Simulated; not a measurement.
Fm, configuration [Rn] 5f12 7s2.

Method: scalar-relativistic Kohn-Sham, LDA (Slater exchange, Perdew-Wang correlation), spin-polarised, spherical densities, finite nucleus; open shells are filled with parallel spins first (spin-orbit coupling, left out, can overturn this in heavy ions); Fermi nuclear charge, rms radius 5.89 fm (estimated from 0.836 A^(1/3) + 0.57 fm); computed with a radial shooting solver on a logarithmic mesh with Libxc functionals.

Energy parts (eV):
| part | energy |
|---|---|
| total | -943586.13 |
| kinetic | 1152425.87 |
| electron-nucleus | -2428809.62 |
| Hartree | 347328.39 |
| exchange-correlation | -14530.77 |

Orbitals (lengths in bohr, moments of r in powers of bohr):
orbital,occ.,eigenvalue (eV),<r^2>
1s down,1,-142456.8,0.0002052
1s up,1,-142456.8,0.0002052
2s up,1,-27529.39,0.003030
2s down,1,-27529.37,0.003030
2p up,3,-22141.43,0.002845
2p down,3,-22141.41,0.002845
3s up,1,-7130.181,0.01945
3s down,1,-7129.905,0.01945
3p up,3,-5662.617,0.02162
3p down,3,-5662.328,0.02162
3d up,5,-4546.871,0.01815
3d down,5,-4546.634,0.01815
4s up,1,-1899.456,0.08820
4s down,1,-1899.254,0.08821
4p up,3,-1421.628,0.1055
4p down,3,-1421.439,0.1055
4d up,5,-996.9087,0.1141
4d down,5,-996.7003,0.1140
4f up,7,-567.0539,0.1078
4f down,7,-566.7658,0.1078
5s up,1,-436.4156,0.3589
5s down,1,-435.5760,0.3585
5p up,3,-282.6290,0.4644
5p down,3,-281.6030,0.4639
5d up,5,-137.1029,0.6277
5d down,5,-135.9509,0.6272
6s up,1,-60.5482,1.750
6s down,1,-59.5759,1.760
6p up,3,-25.4832,2.923
6p down,3,-24.8101,2.961
5f up,7,-5.6711,1.572
5f down,5,-4.6104,1.632
7s up,1,-4.2862,16.35
7s down,1,-4.2039,16.65

The highest occupied level is 7s down at -4.204 eV. Summed over all electrons, <r^2> = 86.94 bohr^2, which gives a Langevin (diamagnetic) susceptibility term of -68.9 x 10^-6 cm^3/mol. Spin moment in Bohr magnetons: 2. The density falls to 0.001 e/bohr^3 at r = 4.99 bohr. For comparison, the ionisation energy in NIST's Atomic Spectra Database is 6.5 eV (semi-empirical). In exact Kohn-Sham theory the highest level is minus the ionisation energy, but local and semilocal functionals leave it too shallow, through self-interaction and a potential that decays too fast; potentials with the right tail come closer.

Run time: the run behind this took 0.43 s of wall time on one thread (processor not recorded).
